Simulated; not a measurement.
All-electron atom: Yb4+ in [Xe] 4f12 (the NIST ground configuration).

Method: scalar-relativistic Kohn-Sham, r2SCAN, spin-polarised, spherical densities, finite nucleus; open shells are filled with parallel spins first (spin-orbit coupling, left out, can overturn this in heavy ions); meta-GGA in the generalised Kohn-Sham scheme; Fermi nuclear charge, rms radius 5.3108 fm; computed with a radial shooting solver on a logarithmic mesh with Libxc functionals.

Energy parts (eV):
| part | energy |
|---|---|
| total | -382491.26 |
| kinetic | 416766.86 |
| electron-nucleus | -937870.26 |
| Hartree | 146540.66 |
| exchange-correlation | -7928.52 |

Orbitals (lengths in bohr, moments of r in powers of bohr; r(max) is where P^2 peaks; r(90%) holds 90 % of the orbital's charge):
orbital  occ.  eigenvalue (eV)   r(max)      <r^2>  r(90%)
1s up       1        -61367.89  0.01237  0.0005301  0.0357
1s down     1        -61367.89  0.01237  0.0005301  0.0357
2s up       1        -10468.31  0.07055   0.008210   0.129
2s down     1        -10468.30  0.07055   0.008210   0.129
2p up       3        -9229.900  0.05756   0.006717   0.121
2p down     3        -9229.888  0.05756   0.006717   0.121
3s up       1        -2414.188   0.1992    0.05358   0.317
3s down     1        -2412.881   0.1992    0.05355   0.317
3p up       3        -2039.039   0.1965    0.05415   0.323
3p down     3        -2037.729   0.1964    0.05411   0.323
3d up       5        -1581.516   0.1605    0.04515   0.305
3d down     5        -1580.515   0.1605    0.04511   0.305
4s up       1        -526.6737   0.4550     0.2678   0.699
4s down     1        -524.0676   0.4550     0.2679   0.699
4p up       3        -402.6592   0.4758     0.3035   0.751
4p down     3        -400.0894   0.4758     0.3037   0.751
4d up       5        -238.5969   0.4902     0.3590   0.835
4d down     5        -236.0496   0.4902     0.3597   0.836
4f up       7         -58.2957   0.4774     0.6071    1.16
4f down     5         -55.9452   0.4782     0.6244    1.18
5s up       1        -105.6777    1.050      1.515    1.67
5s down     1        -104.6298    1.055      1.532    1.68
5p up       3         -74.9523    1.184      2.004    1.93
5p down     3         -74.2458    1.190      2.029    1.94
5d up       0         -37.9698    1.523      3.706    2.69
5d down     0         -37.6116    1.533      3.753    2.70
6s up       0         -32.6294    2.493      7.995    3.80
6s down     0         -32.3540    2.506      8.087    3.82

The highest occupied level is 4f down at -55.945 eV. Spin moment in Bohr magnetons: 2. The density falls to 0.001 e/bohr^3 at r = 2.91 bohr. Summed over all electrons, <r^2> = 29.41 bohr^2, which gives a Langevin (diamagnetic) susceptibility term of -23.3 x 10^-6 cm^3/mol. The electron density at the nucleus is 1.085e+06 e/bohr^3 (large components only). The spin density at the nucleus is 3.93 e/bohr^3 (1s 0.00, 2s -0.40, 3s -10.31, 4s 3.72, 5s 10.92).

Cost: the run behind this took 0.32 s (wall time) on one thread (processor not recorded).
